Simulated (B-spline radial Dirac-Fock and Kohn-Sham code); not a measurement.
Level of theory: Dirac-Fock orbitals of the configuration average with a finite nucleus; a radial atomic solver.

Question: This computed X-ray form factor belongs to an atom or ion in its tabulated ground configuration. Which?

| sin θ/λ (Å⁻¹) | f₀ |
| --- | --- |
| 0.06 | 42.916 |
| 0.08 | 42.851 |
| 0.09 | 42.812 |
| 0.15 | 42.481 |
| 0.22 | 41.897 |
| 0.26 | 41.472 |
| 0.45 | 38.684 |
| 1.58 | 18.767 |
| 2.26 | 13.833 |

Answer: Hg³⁷⁺, with 43 electrons in [Kr] 4d7. f₀ tends to the number of electrons as s goes to zero, which the first rows give only roughly, and the rate of fall reflects the nuclear charge, 80.

Question: This computed X-ray form factor belongs to an atom or ion in its tabulated ground configuration. Which?

```tsv
sin θ/λ (Å⁻¹)	f₀
0.15	49.389
0.2	48.921
0.35	46.807
0.4	45.893
0.5	43.812
0.7	38.962
0.8	36.380
0.9	33.807
1.8	18.032
```

Answer: Rn³⁶⁺, with 50 electrons in [Kr] 4d10 4f4. f₀ tends to the number of electrons as s goes to zero, which the first rows give only roughly, and the rate of fall reflects the nuclear charge, 86.

Question: This computed X-ray form factor belongs to an atom or ion in its tabulated ground configuration. Which?

```csv
sin θ/λ (Å⁻¹),f₀
0.05,80.686
0.1,79.760
0.19,76.722
0.29,71.799
0.54,57.288
1.02,37.743
1.92,20.589
3.62,11.121
4.48,8.531
```

Answer: Cf¹⁷⁺, with 81 electrons in [Xe] 4f14 5d10 5f1 6s2. f₀ tends to the number of electrons as s goes to zero, which the first rows give only roughly, and the rate of fall reflects the nuclear charge, 98.

Question: This computed X-ray form factor belongs to an atom or ion in its tabulated ground configuration. Which?

| sin θ/λ (Å⁻¹) | f₀ |
| --- | --- |
| 0.35 | 49.903 |
| 0.4 | 47.662 |
| 0.6 | 38.570 |
| 1.1 | 22.789 |
| 2 | 13.693 |
| 2.5 | 10.853 |
| 3 | 8.451 |
| 3.5 | 6.748 |
| 6 | 3.812 |

Answer: Ta¹⁴⁺, with 59 electrons in [Kr] 4d10 4f11 5s2. f₀ tends to the number of electrons as s goes to zero, which the first rows give only roughly, and the rate of fall reflects the nuclear charge, 73.

Question: This computed X-ray form factor belongs to an atom or ion in its tabulated ground configuration. Which?

```csv
sin θ/λ (Å⁻¹),f₀
0.03,24.998
0.04,24.997
0.05,24.996
0.07,24.991
0.14,24.965
0.23,24.906
0.5,24.560
0.82,23.842
3.73,11.365
```

Answer: Bh⁸²⁺, with 25 electrons in [Ar] 3d7. f₀ tends to the number of electrons as s goes to zero, which the first rows give only roughly, and the rate of fall reflects the nuclear charge, 107.
